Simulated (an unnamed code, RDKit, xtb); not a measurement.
System: C5H10O, net charge 0, singlet state. SMILES: O=C(CCC)C

Atoms: C1, C2, C3, C4, O5, C6, H7, H8, H9, H10, H11, H12, H13, H14, H15, H16. Bonds: C1-C2, C1-H7, C1-H8, C1-H9, C2-C3, C2-H10, C2-H11, C3-C4, C3-H12, C3-H13, C4-O5, C4-C6, C6-H14, C6-H15, C6-H16.

Optimised bond lengths (Å) and angles (degrees) at several levels: UFF with RDKit; GFN2-xTB with xtb; B3LYP-D3(BJ)/def2-TZVP with the unnamed code; PBE0/def2-TZVP with the unnamed code; wB97X-V/def2-TZVP with the unnamed code. The GFN2-xTB structure has one small imaginary frequency (48i cm⁻¹), so it is a shallow saddle point at that level. UFF, started from the B3LYP-D3(BJ) structure with its planar heavy-atom skeleton, relaxed to a different conformer, with the acetyl group twisted about C3-C4.

```tsv
coordinate	UFF	GFN2-xTB	B3LYP-D3(BJ)/def2-TZVP	PBE0/def2-TZVP	wB97X-V/def2-TZVP
C1-C2	1.526	1.523	1.526	1.519	1.526
C1-H7	1.111	1.088	1.093	1.094	1.095
C1-H9	1.110	1.087	1.091	1.092	1.093
C2-C3	1.532	1.526	1.522	1.516	1.522
C2-H10	1.112	1.091	1.092	1.093	1.095
C3-C4	1.504	1.514	1.517	1.512	1.518
C3-H12	1.112	1.093	1.097	1.098	1.099
C4-O5	1.222	1.204	1.209	1.206	1.209
C2-C1-H7	110.3	110.7	111.3	111.4	111.2
C2-C1-H9	109.6	110.5	111.2	111.3	111.2
```
